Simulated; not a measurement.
Results of a calculation; reference values are marked as such.
Hs II, 107 electrons, occupied as [Rn] 5f14 6d5 7s2. Level of theory: scalar-relativistic Kohn-Sham, PBEsol, spin-polarised, spherical densities, finite nucleus; open shells are filled with parallel spins first (spin-orbit coupling, left out, can overturn this in heavy ions); Fermi nuclear charge, rms radius 5.97 fm (estimated from 0.836 A^(1/3) + 0.57 fm) (a radial shooting solver on a logarithmic mesh with Libxc functionals).

Normalised radial functions P(r) = r R(r), r in bohr:

```
   r/bohr * 5f up, o 7s up, + 7s down (the largest magnitude, 1.23, reaches the edge; | marks zero, & curves that meet)
0.0008689                             *&
 0.001012                             *&
 0.001187                             *&
 0.001382                             *&
 0.001622                             *&
 0.001888                             *&
 0.002216                             *&
 0.002579                             *&
 0.003027                             *&
 0.003524                             *&
 0.004135                             *&
 0.004814                             *&
 0.005649                             *&
 0.006576                             *&
 0.007717                             *&
 0.008984                             &o
  0.01054                             &
  0.01227                             &
  0.01429                            &*
  0.01677                            &*
  0.01952                           & *
  0.02291                           & *
  0.02667                           & *
   0.0313                           & *
  0.03643                           o+|*
  0.04275                            &|*
  0.04977                             & *
  0.05841                             |& *
    0.068                             | & *
   0.0798                             |  &  *
   0.0929                             | +o    *
    0.109                             |&        *
   0.1269                             &           *
   0.1489                           & |             *
   0.1734                         o+  |              *
   0.2035                         &   |             *
   0.2369                           & |           *
    0.278                             |&    *
   0.3236                             *  +o
   0.3767                     *       |    &
   0.4421            *                |   +o
   0.5146      *                      | &
   0.6039   *                      &  |
   0.7031  *                   o+     |
   0.8251    *                &       |
   0.9605        *             o+     |
    1.127             *            o+ |
    1.312                 *           |  &
     1.54                     *       |        &
    1.793                        *    |            +o
    2.104                          *  |              +o
    2.449                            *|               &
    2.874                            *|             &
    3.346                             *          &
    3.926                             *      o+
    4.571                             *   o+
    5.364                             * o+
    6.245                             *&
    7.328                             &+
    8.531                             &
```

5f up: eigenvalue -52.930 eV, 1 radial node at r = 0.321 bohr, <r> = 0.804 bohr, 90 % of the charge inside 1.23 bohr. 7s up: eigenvalue -16.610 eV, 6 radial nodes at r = 0.0111, 0.0479, 0.124, 0.269, 0.550, 1.21 bohr, <r> = 2.56 bohr, 90 % of the charge inside 3.68 bohr. 7s down: eigenvalue -14.222 eV, 6 radial nodes at r = 0.0111, 0.0479, 0.124, 0.269, 0.550, 1.21 bohr, <r> = 2.67 bohr, 90 % of the charge inside 3.88 bohr.

The calculation behind this took 0.47 s of wall time on one thread (processor not recorded).
